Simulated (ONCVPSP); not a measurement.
**Cutoff test, Fr (Z = 87), ONCV**

```json
{"Element": "Fr (Z = 87)", "Generator": "ONCVPSP 4.0.1", "Type": "optimised norm-conserving Vanderbilt (ONCV)", "Functional": "PBE", "Relativity": "fully relativistic", "Frozen core": "[Xe] 4f14 5d10", "Valence charge": "9", "Reference configuration": "6s2 6p6 7p1", "Partial waves": "6s: rc 2.50 bohr, ncon 4, nbas 7, qcut 4 1/bohr, 2 projectors, debl 0.7 Ha; 6p+7p: rc 3.40 bohr, ncon 4, nbas 8, qcut 5 1/bohr, 2 projectors; d scattering state at 0.14 Ha: rc 2.65 bohr, ncon 4, nbas 8, qcut 4.1 1/bohr, 2 projectors, debl 2.7 Ha", "Local potential": "polynomial inside 1.65 bohr (lpopt 1, dvloc0 3 Ha)", "Core correction": "none"}
```

Open shells are filled in proportion to 2j + 1.

In the s channel the program set the typed energies aside and used -1.091, 0.250 Ha. In the d channel the program set the typed energies aside and used 0.050, 2.750 Ha (j = l + 1/2; the other j can differ).

Problem. For each optimised wave give the share of its norm inside rc, the residual kinetic energy above qcut (Ha) and the cutoffs (Ha) for errors of 10, 1, 0.1 and 0.01 mHa per electron.

Solution.

```tsv
wave	norm inside rc	residual KE	10 mHa	1 mHa	0.1 mHa	0.01 mHa
6s	0.895	1.5e-04	4.9	6.7	10.1	19.8
s projector 2	0.056	1.4e-04	4.0	6.5	8.8	21.1
6p j=3/2	0.898	1.1e-08	2.2	5.7	7.9	9.4
7p j=3/2	0.024	1.6e-07	1.2	2.1	5.1	7.0
6p j=1/2	0.954	5.0e-09	2.9	3.8	5.3	8.3
7p j=1/2	0.032	2.1e-07	1.6	2.7	3.8	6.0
d projector 1 j=5/2	0.287	1.1e-06	1.9	2.8	5.1	6.9
d projector 2 j=5/2	0.121	1.8e-04	5.1	7.2	10.0	40.6
d projector 1 j=3/2	0.313	2.9e-06	2.1	3.0	5.5	7.5
d projector 2 j=3/2	0.126	2.7e-04	5.2	7.4	9.9	23.5
```

The occupied waves need 6.7 Ha and 10 Ha for 1 and 0.1 mHa. Note: no bound ghost flagged; GHOST(+) flagged for s at 80.5 eV.

The ONCVPSP run behind this needed 13 s (wall time) on one thread (processor not recorded).
